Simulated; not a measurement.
Reactions of `[SiH3]B(Cl)Cl`.

Program: an electronic-structure code. Geometries: PBE0-D4/def2-TZVP. ΔE: electronic, gas phase. CBS: MP2 limit from def2 TZ/QZ plus the TZ coupled-cluster correction, frozen cores. This one scheme is used for every species. Functionals use def2-TZVPP. B3LYP here is the variant with VWN-RPA as its local correlation; programs differ in this. For Ge outer-core shells are correlated without core-valence functions, which leaves a few kJ/mol of doubt a bond. Scalar relativity is left out up to krypton. Each species was taken in one conformer, which may not be the lowest.

| reaction | B2PLYP (kJ/mol) | PBE0-D4 (kJ/mol) | B3LYP-D4 (kJ/mol) | CCSD(T)/CBS(def2) (kJ/mol) |
| --- | --- | --- | --- | --- |
| `[SiH3]B(Cl)Cl` + `CC[SiH](N)[SiH3]` → `CB([SiH3])Cl` + `N[SiH]([SiH3])CCl` | 99 | 98 | 95 | 98 |
| `[SiH3]B(Cl)Cl` + `C#CO` → `C#CO[SiH3]` + `ClBCl` | -113 | -92 | -107 | -106 |
| `[SiH3]B(Cl)Cl` + `BO[SiH2][GeH3]` → `ClB(Cl)[SiH2][GeH3]` + `BO[SiH3]` | -13 | -13 | -12 | -13 |
| `[SiH3]B(Cl)Cl` + CH₃OH → `COB([SiH3])Cl` + HCl | -61 | -56 | -63 | -60 |
| `[SiH3]B(Cl)Cl` + HCl → `ClB(Cl)Cl` + SiH₄ | -96 | -88 | -92 | -88 |
| `[SiH3]B(Cl)Cl` + `N#[C][GeH3]` → `N#CB(Cl)Cl` + `[SiH3][GeH3]` | -44 | -47 | -46 | -38 |

Largest T1 diagnostic: 0.014, for `N#CB(Cl)Cl`.

Wall times of runs on species here: PBE0-D4/def2-TZVP vibrational analysis (14 runs), 1.5 s to 7.9 min each. They ran on 2 to 4 threads of various AMD EPYC and Arm Neoverse processors (where recorded), plus one NVIDIA H100 GPU for one of the runs. Some shared hosts and GPUs; development build.
